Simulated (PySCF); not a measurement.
Isomers of C5H6O2S2. Computed with PBE0-D3(BJ)/def2-SVP geometry optimisation, gas phase in PySCF 2.14.0. Energies are electronic, without zero-point or thermal terms, for one conformer each. No frequencies were run at this level. Point groups hold within 0.08 Å.

Question: Order them by energy at this level, lowest first, and give relative energies in kcal/mol.
A. `[CH3:1][S:2](=[O:3])(=[O:4])[c:5]1[cH:6][cH:7][s:8][cH:9]1` with C1–S2–C5–C6 -86°
B. `[CH3:1][S:2](=[O:3])(=[O:4])[c:5]1[cH:6][cH:7][cH:8][s:9]1` with C1–S2–C5–C6 96°

Answer: A (0.0), B (1.6).

Neighbours under 2.5 kcal/mol apart (CS(=O)(=O)c1ccsc1 and CS(=O)(=O)c1cccs1) can change places with a better method, another conformer or zero-point energy.

| SMILES | E (Eh) | E rel (kcal/mol) | dipole (D) | point group | A, B, C (MHz) |
| --- | --- | --- | --- | --- | --- |
| CS(=O)(=O)c1ccsc1 | -1139.74220 | 0.0 | 4.62 | C1 | 2767, 780.1, 706.6 |
| CS(=O)(=O)c1cccs1 | -1139.73972 | 1.6 | 4.86 | C1 | 2466, 923.2, 792.7 |

Question: How do the relative energies change in single points at PBE0/pcSseg-1 (no added dispersion term) on the same geometries?

Answer: 
```
           SMILES  PBE0-D3(BJ)/def2-SVP (kcal/mol)  PBE0/pcSseg-1 (kcal/mol)  shift
CS(=O)(=O)c1ccsc1                              0.0                       0.0    0.0
CS(=O)(=O)c1cccs1                              1.6                       1.4   -0.2
```

Each column counts from its own lowest isomer. The order is unchanged; the largest shift is 0.2 kcal/mol.

Question: As an exercise, what shares would exp(−E/RT) give at 1000 K from these electronic energies alone (no entropy, no degeneracies)?

Answer: RT = 1.987 kcal/mol: CS(=O)(=O)c1ccsc1 68.6 %, CS(=O)(=O)c1cccs1 31.4 %.

Wall time of the runs with 15 atoms in the input: PBE0/pcSseg-1 NMR shielding (2 runs), 30 to 35 s each; PBE0-D3(BJ)/def2-SVP geometry optimisation (2 runs), 2.6 to 2.7 min each. They ran on one thread (processor not recorded). Each time covers all that its run computed.
